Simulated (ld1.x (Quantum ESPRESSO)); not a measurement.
# BLYP PAW dataset for Cm, scalar-relativistic all-electron reference.

Input for ld1.x (Quantum ESPRESSO) 7.5:

```
&input
   title='Cm', zed=96., rel=1, dft='BLYP', iswitch=3,
   config='[Rn] 5f8 6d0 7s2 7p0',
   nld=4, rlderiv=5.05, eminld=-6.0, emaxld=5.0, deld=0.02
 /
 &inputp
   pseudotype=3, lpaw=.true., tm=.true., lloc=-1, rcloc=3.05,
   nlcc=.true., new_core_ps=.true., rcore=0.55,
   which_augfun='PSQ', rmatch_augfun=1.10,
   file_pseudopw='Cm.UPF', file_wfcaegen='ae.wfc', file_wfcncgen='nc.wfc', file_beta='beta', file_chi='chi', file_wfcusgen='us.wfc'
 /
8
6S  1  0   2.00   0.00  1.90  2.55  0.0
7S  2  0   2.00   0.00  1.90  2.55  0.0
6P  2  1   6.00   0.00  2.85  3.20  0.0
7P  3  1   0.00   0.00  2.85  3.20  0.0
6D  3  2   0.00   0.00  4.05  4.65  0.0
6D  3  2   0.00   4.40  4.05  4.65  0.0
5F  4  3   8.00   0.00  1.00  1.05  0.0
5F  4  3   0.00   1.10  1.00  1.05  0.0
 &test
   configts(1)='5f8 6s2 6p6 6d0 7s2 7p0'
 /
```

Command:

```bash
ld1.x < Cm.in > Cm.out
```

Resulting log (shortened: banner, matrices, multipoles, cross overlaps and the repeated all-electron block are left out):

```
[... start of the log left out ...]
     s(7S/7S) =  1.000000  <r> =   4.0223  <r2> =   18.4446  r(max) =   3.3557
     s(7P/7P) =  1.000000  <r> =   6.6169  <r2> =   51.1767  r(max) =   5.2627

     ------------------------ End of All-electron run ------------------------

     --------------------- Generating PAW atomic setup --------------------

      Generating local potential from pseudized AE potential:
      Matching radius rcloc =   3.0500

      Local pseudo, rcloc= 3.036 Estimated cut-off energy=     2.70 Ry

      Computing core charge for nlcc:

       r > 0.55 : true rho core
      Core charge pseudized with two Bessel functions
      Integrated core pseudo-charge :  36.82
      Wfc-us  6S rcutus= 2.549  Estimated cut-off energy=     8.93 Ry
      Wfc-us  7S rcutus= 2.549  Estimated cut-off energy=    18.08 Ry
      Wfc-us  6P rcutus= 3.192  Estimated cut-off energy=     8.65 Ry
      Wfc-us  7P rcutus= 3.192  Estimated cut-off energy=    16.17 Ry
      Wfc-us  6D rcutus= 4.644  Estimated cut-off energy=     5.35 Ry
      Wfc-us  6D rcutus= 4.644  Estimated cut-off energy=     6.59 Ry
      Wfc-us  5F rcutus= 1.063  Estimated cut-off energy=   136.48 Ry
      Wfc-us  5F rcutus= 1.063  Estimated cut-off energy=   139.75 Ry

     Required augmentation: PSQ   radius:    1.100000
     Message from routine find_qi:
     qmax not found

 %%%%%%%%%%%%%%%%%%%%%%%%%%%%%%%%%%%%%%%%%%%%%%%%%%%%%%%%%%%%%%%%%%%%%%%%%%%%%%
     Error in routine compute_q_3bess (1):
     problem with the q_i coefficients
 %%%%%%%%%%%%%%%%%%%%%%%%%%%%%%%%%%%%%%%%%%%%%%%%%%%%%%%%%%%%%%%%%%%%%%%%%%%%%%

     stopping ...
```

The run stopped because no Bessel wave vectors were found for the pseudised augmentation function at its matching radius.

The run took about 0.76 s on one core of a shared server CPU.
